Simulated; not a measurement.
The actinium ion Ac+, configuration [Rn] 7s1 7p1 (not the ground configuration).

All-electron calculation, Dirac Kohn-Sham, BLYP, spin-unpolarised, spherical densities, finite nucleus; open shells are shared between the two j in proportion to 2j + 1; Fermi nuclear charge, rms radius 5.6697 fm. Program: a radial shooting solver on a logarithmic mesh with Libxc functionals.

Energy parts (eV):
part                       energy
total                  -701356.54
kinetic                 843672.96
electron-nucleus      -1795597.52
Hartree                 262849.56
exchange-correlation    -12281.55

Orbitals (lengths in bohr, moments of r in powers of bohr; r(max) is where P^2 peaks):
orbital,occ.,eigenvalue (eV),<1/r>,r(max)
1s1/2,2,-106774.1,115.6,0.008617
2s1/2,2,-19699.07,29.03,0.05105
2p1/2,2,-18991.10,29.00,0.03671
2p3/2,4,-15740.81,21.93,0.04526
3s1/2,2,-4917.221,10.60,0.1439
3p1/2,2,-4592.091,10.51,0.1334
3p3/2,4,-3849.982,8.649,0.1504
3d3/2,4,-3322.658,8.552,0.1160
3d5/2,6,-3169.517,8.164,0.1206
4s1/2,2,-1227.182,4.534,0.3210
4p1/2,2,-1081.584,4.427,0.3172
4p3/2,4,-891.4641,3.784,0.3507
4d3/2,4,-656.0889,3.600,0.3392
4d5/2,6,-620.8393,3.464,0.3491
4f5/2,6,-312.3675,3.180,0.2999
4f7/2,8,-303.4903,3.129,0.3042
5s1/2,2,-269.3377,1.981,0.6751
5p1/2,2,-214.4173,1.869,0.6975
5p3/2,4,-171.7102,1.634,0.7698
5d3/2,4,-91.4188,1.403,0.8440
5d5/2,6,-85.2405,1.353,0.8686
6s1/2,2,-48.3394,0.8277,1.463
6p1/2,2,-33.0031,0.7293,1.608
6p3/2,4,-26.1266,0.6365,1.800
7s1/2,1,-9.8214,0.3250,3.502
7p1/2,0.333333,-6.6591,0.2680,4.188
7p3/2,0.666667,-5.7491,0.2404,4.682

The highest occupied level is 7p3/2 at -5.749 eV. The density falls to 0.001 e/bohr^3 at r = 5.38 bohr. The electron density at the nucleus is 4.848e+06 e/bohr^3.

Timing: the calculation behind this took 0.18 s of wall time on one thread (processor not recorded).
